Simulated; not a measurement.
Calculated with an electronic-structure code (gas phase, PBE0-D4/def2-TZVP geometries, no zero-point term in ΔE). CCSD(T)/CBS is the MP2 limit (def2-TZVPP, def2-QZVPP) plus CCSD(T) − MP2 in def2-TZVPP, frozen cores. DFT in def2-TZVPP. Elements past krypton have def2 core potentials. For Te outer-core shells are correlated without core-valence functions, which leaves a few kJ/mol of doubt a bond. One conformer a species, not always the lowest.

`CB[SiH2]SC` + H₂Te → `CB[TeH]` + `CS[SiH3]`  (cleavage of the B–Si bond)

| species | BLYP-D4 energy (Eh) |
| --- | --- |
| `CB[SiH2]SC` | -794.16942 |
| H₂Te | -269.15853 |
| `CB[TeH]` | -333.93476 |
| `CS[SiH3]` | -729.42696 |

Work out ΔE.

ΔE = (-333.93476) + (-729.42696) − (-794.16942) − (-269.15853) = -0.03377 Eh = -0.92 eV. CCSD(T)/CBS gives -1.00 eV.

Largest T1 diagnostic among the species: 0.013.

In def2-TZVPP, CCSD(T) changes the Hartree–Fock value by −0.06 eV (the triples alone add −0.03 eV) and MP2 changes it by −0.17 eV. At CCSD(T), def2-SVP lies +0.04 eV from the extrapolated value and def2-TZVPP +0.02 eV.

Wall times of runs on species here (3 to 14 atoms): BLYP-D4/def2-TZVPP single point (4 runs), 0.25 to 3.7 s each; PBE0-D4/def2-TZVP vibrational analysis (4 runs), 1.5 s to 4.3 min each. They ran on 2 to 4 threads of Arm Neoverse V2 or Intel Xeon 6975P-C (where recorded). Some hosts were shared, and the program was a development build.
